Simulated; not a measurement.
Valence configurations of Rn II. All-electron calculation, scalar-relativistic Kohn-Sham, PBE, spin-polarised, spherical densities, finite nucleus; open shells are filled with parallel spins first (spin-orbit coupling, left out, can overturn this in heavy ions); Fermi nuclear charge, rms radius 5.6915 fm. Program: a radial shooting solver on a logarithmic mesh with Libxc functionals. Energies are relative to [Hg] 6p5; eigenvalues in eV for spin up.

| valence | E (eV) | moment (Bohr magnetons) | e(4f) | e(5d) | e(6p) | e(6s) |
|---|---|---|---|---|---|---|
| [Hg] 6p5 | 0.000 | 1 | -226.14 | -55.693 | -16.257 | -31.021 |
| [Xe] 4f14 5d10 6s1 6p6 | 14.906 | 1 | -227.93 | -57.369 | -16.931 | -32.098 |
| [Xe] 4f14 5d10 6s1.5 6p5.5 | 7.436 | 1 | -227.04 | -56.535 | -16.596 | -31.563 |
| [Xe] 4f13 5d10 6s2 6p6 | 220.50 | 1 | -249.47 | -62.979 | -17.356 | -33.239 |
| [Xe] 4f13.5 5d10 6s2 6p5.5 | 107.73 | 1 | -237.74 | -59.317 | -16.811 | -32.138 |
| [Xe] 4f14 5d9 6s2 6p6 | 41.462 | 1 | -233.29 | -61.010 | -17.277 | -33.034 |

NIST lists [Hg] 6p5 as the ground configuration; this level of theory agrees among the configurations tried. The energies are those of spherical high-spin densities, not of single terms.

Timing: 6 timed runs behind this took 0.37 to 0.39 s of wall time each (median 0.38 s), on one thread (processor not recorded).
